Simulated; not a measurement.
Reactions of C2H7FOSeSi, SMILES `CO[SiH](F)[Se]C`.

Computed with an electronic-structure code on PBE0-D4/def2-TZVP structures; ΔE is electronic, products minus reactants. CCSD(T)/CBS adds triple-zeta CCSD(T) − MP2 to the extrapolated MP2 energy (def2 sets, frozen cores). This one scheme is used for every species. Functionals use def2-TZVPP. def2 core potentials past Kr. For Ga, Ge, Hf, Se, Ti outer-core shells are correlated without core-valence functions, which leaves a few kJ/mol of doubt a bond. Scalar relativity is left out up to krypton. Each species was taken in one conformer, which may not be the lowest.

```tsv
reaction	CCSD(T)/CBS(def2) (kJ/mol)
`CO[SiH](F)[Se]C` + H₂S → `CO[SiH](F)S` + `C[SeH]`	3
`CO[SiH](F)[Se]C` + `[SiH3][GaH2]` → `C[Se][GaH2]` + `CO[SiH](F)[SiH3]`	-27
`CO[SiH](F)[Se]C` + `C[Se][Ti]([OH])([F])[F]` → `C[Se][Ti]([F])([F])[Se]C` + `CO[SiH](O)F`	-41
`CO[SiH](F)[Se]C` + `[OH][Ti]([OH])([F])[Cl]` → `C[Se][Ti]([OH])([F])[Cl]` + `CO[SiH](O)F`	-43
`CO[SiH](F)[Se]C` + `C[NH][Hf]([F])([F])[F]` → `C[N](C)[Hf]([F])([F])[F]` + `CO[SiH](F)[SeH]`	18
`CO[SiH](F)[Se]C` + `N=CS` → `CSC=N` + `CO[SiH](F)[SeH]`	?
`CO[SiH](F)[Se]C` + `BC#N` → `B[Se]C` + `CO[SiH](F)C#N`	?
`CO[SiH](F)[Se]C` + CH₃SH → `CO[SiH](F)SC` + `C[SeH]`	-2
`CO[SiH](F)[Se]C` + `N[BH][GeH3]` → `CN[BH][GeH3]` + `C[Se][SiH](O)F`	-29
`CO[SiH](F)[Se]C` + `[F][Al]([F])[SeH]` → `C[Se][Al]([F])[F]` + `CO[SiH](F)[SeH]`	?
```

(1) Fill in the missing values. (Estimate.)

Largest T1 diagnostic: 0.024, for `[OH][Ti]([OH])([F])[Cl]`.

Results:

(1) The calculation gave: `CO[SiH](F)[Se]C` + `N=CS` → `CSC=N` + `CO[SiH](F)[SeH]`: -13.9 kJ/mol; `CO[SiH](F)[Se]C` + `BC#N` → `B[Se]C` + `CO[SiH](F)C#N`: -32.8 kJ/mol; `CO[SiH](F)[Se]C` + `[F][Al]([F])[SeH]` → `C[Se][Al]([F])[F]` + `CO[SiH](F)[SeH]`: +4.2 kJ/mol.

Wall times of runs on species here (3 to 13 atoms): PBE0-D4/def2-TZVPP single point (27 runs), 0.25 to 4.7 s each on 2 to 4 threads, plus one NVIDIA H100 GPU for 6 of the runs; PBE0-D4/def2-TZVP vibrational analysis (20 runs), 2.9 s to 3.4 min each on 2 to 4 threads, plus one NVIDIA H100 GPU for 2 of the runs. They ran on various AMD EPYC, Arm Neoverse and Intel Xeon processors (where recorded). Some hosts and some GPUs were shared, and the program was a development build.
